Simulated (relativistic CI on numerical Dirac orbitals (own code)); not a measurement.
**One change at a time: Fr66+**

Base calculation: Dirac-Coulomb-Breit CI, KLI orbitals optimised for each configuration, model QED, unscaled Slater integrals.

CI space (outside the closed core [Ne]): 3s²3p⁶3d³, 3s²3p⁵3d⁴, 3s3p⁶3d⁴, 3s²3p⁶3d²4s, 3s²3p⁶3d²4p, 3s²3p⁶3d²4d, 3s²3p⁵3d³4s, 3s²3p⁶3d²4f, 3s²3p⁵3d³4p, 3s3p⁶3d³4s, 3s²3p⁶3d4s4p, 3p⁶3d⁵, 3p⁵3d⁶, 3p⁵3d⁵4s, 3s²3p⁶3d4s², 3s²3p⁶4s²4p, 3s²3p⁶4s²4d, 3p⁶3d⁴4s, 3p⁵3d⁴4s². Double excitations out of closed p, d and f shells are left out; levels of such configurations are missing from the list, as are those of other unlisted configurations, and high levels can miss mixing partners. These lack a partner that the ground configuration has and come out too high: 3s²3p⁵3d³4p.

The lowest level and the first level of each name with at least 55 % of one term (blank where a level has no safe partner in the second run):

| Level | Base (eV) | Shift (eV) |
| --- | --- | --- |
| 3s²3p⁶3d³ ²D3/2 | 0.000 | 0.000 |
| 3s²3p⁶3d³ ⁴F5/2 | 147.439 | -0.134 |
| 3s²3p⁶3d³ ⁴P1/2 | 162.013 | +0.103 |
| 3s²3p⁶3d³ ⁴F7/2 | 305.378 | -0.217 |
| 3s²3p⁶3d³ ²H11/2 | 322.322 | -0.403 |
| 3s²3p⁶3d³ ²P1/2 | 322.490 | +0.063 |
| 3s²3p⁶3d³ ²F7/2 | 334.901 | +0.079 |
| 3s²3p⁵3d⁴ ²I°13/2 | 677.769 |  |

At this charge energies of transitions that change n are usually good to better than 1 %, and those within a shell (Δn = 0) to a few per cent.

Task: One thing was changed in a second run, which moved the levels as shown. Which?
A. QED terms removed
B. Breit term removed
C. only the first configuration
D. one mean potential for all configurations

Result: C. Only the first configuration. With fewer configurations the levels that remain lose their mixing partners.

LS names give the leading component of a level, which can be under half, so a name can repeat, a term be missing and a line seem to break the LS rules.

Timing: of two timed runs behind this, the shorter took 0.04 s of wall time and the longer 1.1 s, on one thread of Arm Neoverse V2. The hosts were shared with other jobs, which can slow a run.
